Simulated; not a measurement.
Consider the atomization: `C=C1[SiH2]CB1F` → B• + 3 C• + F• + 6 H• + Si•.

Gas-phase electronic energies from the program, PBE0-D4/def2-TZVP geometries. CCSD(T)/CBS is the MP2 limit (def2-TZVPP, def2-QZVPP) plus CCSD(T) − MP2 in def2-TZVPP, frozen cores. This one scheme is used for every species, atoms too. Functionals use def2-TZVPP. Open shells (•) are unrestricted, without spin–orbit coupling. Spin–orbit coupling would lower the free atoms: a little for B, C, F, Si.

CCSD(T)/CBS gives +4907.6 kJ/mol.

Q: Another level gave +4878.7 kJ/mol. Which?
A. PBE0-D4/def2-TZVPP
B. r2SCAN-D4/def2-TZVPP
C. B2PLYP/def2-TZVPP
D. PBE/def2-TZVPP

A: C. B2PLYP 4878.7, PBE 5012.5, r2SCAN-D4 4957.0, PBE0-D4 4962.8 kJ/mol.

Largest T1 diagnostic among the species: 0.014.

The D4 term adds +43.7 kJ/mol with B3LYP and +22.9 kJ/mol with PBE0; it sums over pairs of atoms, weighted by their polarisabilities, and B3LYP, whose exchange is more repulsive, gets the larger term. In def2-TZVPP, CCSD(T) changes the Hartree–Fock value by +1069.5 kJ/mol (the triples alone add +74.6 kJ/mol) and MP2 changes it by +1174.6 kJ/mol; breaking electron pairs costs correlation energy, which Hartree–Fock lacks.

B3LYP here is the variant with VWN-RPA as its local correlation; programs differ in this.

For atomizations the MP2-based limit and the directly extrapolated one differ by several kJ/mol either way, and by 10 to 25 for some Ge, Se and Sn compounds, so smaller differences from it don't rank the levels.

Wall-clock times of runs on species here (12 atoms): PBE0-D4/def2-TZVPP single point, 3.7 s; r2SCAN-D4/def2-TZVPP single point, 6 s; MP2/def2-QZVPP single point, 38 s; PBE0-D4/def2-TZVP relaxation, 96 s; CCSD(T)/def2-TZVPP single point, 4.5 min. They ran on 4 threads of Arm Neoverse V1. The hosts were shared, and the program was a development build.
